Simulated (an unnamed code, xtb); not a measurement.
# FH6NPSn+: which of two structures lies lower

Structure a: `[NH3+][Sn@H]([F])[PH2]`, a singlet. Structure b: a singlet given by its coordinates. Both are isolated ions in the gas phase, relaxed with PBE0-D3(BJ)/def2-SVP; the shapes shown needn't be the lowest conformers.

a (Å):

| atom | x (Å) | y (Å) | z (Å) |
| --- | --- | --- | --- |
| F | -1.9218 | 0.6063 | -0.2251 |
| N | 0.3864 | -1.0875 | -0.1748 |
| P | 0.1243 | 1.5255 | -3.0884 |
| Sn | -0.1025 | 1.0677 | -0.6611 |
| H | -0.5229 | -1.4904 | 0.0855 |
| H | 1.0148 | -1.2131 | 0.6253 |
| H | 0.7592 | -1.6479 | -0.9469 |
| H | 0.5982 | 1.8393 | 0.6798 |
| H | 1.5131 | 1.1816 | -3.0445 |
| H | -0.3021 | 0.1940 | -3.3891 |

b (Å):

```json
{"atom": "F", "x (Å)": "-0.4390", "y (Å)": "0.6748", "z (Å)": "0.5921"}
{"atom": "N", "x (Å)": "0.7399", "y (Å)": "-1.7770", "z (Å)": "1.8886"}
{"atom": "P", "x (Å)": "0.8791", "y (Å)": "0.7230", "z (Å)": "-0.3233"}
{"atom": "Sn", "x (Å)": "2.7325", "y (Å)": "-0.9435", "z (Å)": "0.9035"}
{"atom": "H", "x (Å)": "-0.0320", "y (Å)": "-1.1047", "z (Å)": "1.8423"}
{"atom": "H", "x (Å)": "0.9046", "y (Å)": "-1.9554", "z (Å)": "2.8834"}
{"atom": "H", "x (Å)": "0.4068", "y (Å)": "-2.6551", "z (Å)": "1.4833"}
{"atom": "H", "x (Å)": "2.5313", "y (Å)": "0.3703", "z (Å)": "2.0836"}
{"atom": "H", "x (Å)": "0.3300", "y (Å)": "0.5024", "z (Å)": "-1.6127"}
{"atom": "H", "x (Å)": "1.1557", "y (Å)": "2.1116", "z (Å)": "-0.4049"}
```

Close contacts (Å): F1–P3 1.61, N2–Sn4 2.37, P3–Sn4 2.78, N2–H5 1.02, N2–H6 1.02, N2–H7 1.02, P3–H9 1.42, P3–H10 1.42, Sn4–H8 1.78.

Quicker runs give these differences E(b) − E(a): GFN2-xTB −1.382 eV; HF/STO-3G +0.391 eV (at GFN2-xTB geometries); r2SCAN-D4/def2-SVP −0.204 eV (at GFN2-xTB geometries).

**Question.** Estimate which is lower in electronic energy at CCSD(T)/def2-SVP + ΔMP2/def2-TZVPP, and by roughly how much.

**Answer.** Too close to call at this level: CCSD(T)/def2-SVP + ΔMP2/def2-TZVPP gives E(b) − E(a) = +0.056 eV.

Level by level:

```csv
level,geometry,E(b) − E(a) (eV),departure from the last row (eV),"job, with rough time for the two"
GFN2-xTB,GFN2-xTB,−1.382,−1.438,optimisation
HF/STO-3G,GFN2-xTB,+0.391,+0.335,"single point, 1.6 s"
r2SCAN-D4/def2-SVP,GFN2-xTB,−0.204,−0.261,"single point, 4.4 s"
PBE0-D3(BJ)/def2-SVP,PBE0-D3(BJ)/def2-SVP,+0.118,+0.061,"optimisation, 2.8 min"
HF/def2-SVP,PBE0-D3(BJ)/def2-SVP,+0.135,+0.079,part of the CCSD(T) run
MP2/def2-SVP,PBE0-D3(BJ)/def2-SVP,+0.441,+0.385,part of the CCSD(T) run
CCSD(T)/def2-SVP,PBE0-D3(BJ)/def2-SVP,+0.337,+0.281,single point
CCSD(T)/def2-SVP + ΔMP2/def2-TZVPP,PBE0-D3(BJ)/def2-SVP,+0.056,,"single point, 40 s"
```

GFN2-xTB, r2SCAN-D4/def2-SVP put the two in the other order. The largest departure from CCSD(T)/def2-SVP + ΔMP2/def2-TZVPP is that of GFN2-xTB, 1.438 eV. The last row adds to CCSD(T) the change of the MP2 difference between the two basis sets, here −0.281 eV, a large step that makes the value less sure.

With harmonic frequencies from PBE0-D3(BJ)/def2-SVP (ideal gas, rigid rotor, one conformer each, 1000 K, 1 atm): the zero-point term adds +0.038 eV; ΔH is +0.071 and ΔG +0.131 eV.

The correlated steps freeze 11 core orbitals; the filled d shell of Sn is correlated, in a basis made for valence electrons. Atoms past krypton carry core potentials in the def2 sets, other sets are all-electron and non-relativistic, and no spin–orbit term is included. Run with the unnamed code, xtb 6.7.1; the last row on 2 threads of Intel(R) Xeon(R) Platinum 8375C CPU @ 2.90GHz (Ice Lake) on a shared host.
